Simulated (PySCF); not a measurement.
Species: C8H7O (charge +1).
SMILES with atom numbers: `[CH3:1][c+:2]1[cH:3][c:4]1-[c:5]1[cH:6][cH:7][cH:8][o:9]1` (hydrogens: H10, H11, H12 on C1; H13 on C3; H14 on C6; H15 on C7; H16 on C8)

Geometry (GFN2-xTB, Å), atoms numbered from 1 in this order:
```xyz
16
C8H7O angstrom
C     -2.638    1.480    0.352
C     -1.764    0.388    0.688
C     -1.479   -0.743    1.392
C     -0.523   -0.270    0.488
C      0.702   -0.377   -0.127
C      1.723   -1.329    0.024
C      2.737   -0.951   -0.848
C      2.289    0.196   -1.478
O      1.092    0.543   -1.060
H     -2.222    2.406    0.761
H     -2.677    1.617   -0.730
H     -3.637    1.332    0.757
H     -1.749   -1.483    2.109
H      1.704   -2.172    0.685
H      3.676   -1.441   -1.006
H      2.759    0.812   -2.224
```

Theory: TDDFT PBE0/def2-SVPD, vertical, gas phase, core orbitals frozen in the response in PySCF.

Kohn–Sham orbitals with the atoms that hold most of them (Löwdin shares over 4%, at most four atoms; ? is withheld):

| orbital | ε (eV) | atoms |
| --- | --- | --- |
| HOMO-3 | -15.37 | C3 17%, C1 16%, O9 11%, C2 11% |
| HOMO-2 | -14.48 | C4 20%, C2 19%, C1 15%, C3 9% |
| HOMO-1 | -13.00 | C6 31%, C7 25%, O9 22%, C5 9% |
| HOMO | -11.71 | ? |
| LUMO | ? | ? |
| LUMO+1 | -5.64 | C2 37%, C3 36%, C1 8%, C4 7% |
| LUMO+2 | -3.45 | C7 28%, C8 23%, O9 12%, C5 8% |

(1) Which atoms hold the LUMO, and with what shares?

(2) Give the leading atoms of the HOMO.

(3) What is the LUMO energy, and the HOMO–LUMO gap?

Results:

(1) C4 (bonded to 3 C) 24%; C6 (bonded to 2 C and H) 17%; C8 (bonded to C, O and H) 16%; C3 (bonded to 2 C and H) 11%.

(2) C5 (bonded to 2 C and O) 25%; C8 (bonded to C, O and H) 22%; C7 (bonded to 2 C and H) 15%; C4 (bonded to 3 C) 9%.

(3) ε(LUMO) = -6.72 eV; the gap is 4.99 eV (0.1834 hartree).

**Question.** The HOMO–LUMO gap is 4.99 eV. Where does the response calculation put the lowest singlet, and from which orbitals?

**Answer.** S1 is at 4.70 eV (f = 0.579), 0.29 eV below the gap, made of HOMO→LUMO (96%). 

**Question.** Give energy, strength and leading configuration of S1, S2, S3, S4, S5 and S6, and follow the Löwdin shares of the leading atoms from the occupied to the empty orbital.

**Answer.** 
- S1 (4.70 eV, f 0.579), HOMO→LUMO (96%): C5 25% → at most 11%, C8 22% → 16%, C4 9% → 24%, C6 at most 9% → 17%
- S2 (5.18 eV, f 0.030), HOMO→LUMO+1 (98%): C5 25% → at most 7%, C8 22% → at most 7%, C2 at most 9% → 37%, C3 at most 9% → 36%
- S3 (5.50 eV, f 0.092), HOMO-1→LUMO (95%): C6 31% → 17%, C7 25% → at most 11%, C4 at most 9% → 24%
- S4 (6.18 eV, f 0.0001), HOMO-2→LUMO (95%): C4 20% → 24%, C2 19% → at most 11%, C6 at most 10% → 17%
- S5 (6.49 eV, f 0.014), HOMO-1→LUMO+1 (99%): C6 31% → at most 7%, C7 25% → at most 7%, C2 at most 9% → 37%, C3 at most 9% → 36%
- S6 (6.96 eV, f 0.0005), HOMO-2→LUMO+1 (94%): C4 20% → 7%, C2 19% → 37%, C3 9% → 36%

Time: 43 s of wall time; peak memory 0.93 GiB. Hardware: one thread, Arm Neoverse V1 (aarch64), shared host.

One conformer stands for the species.
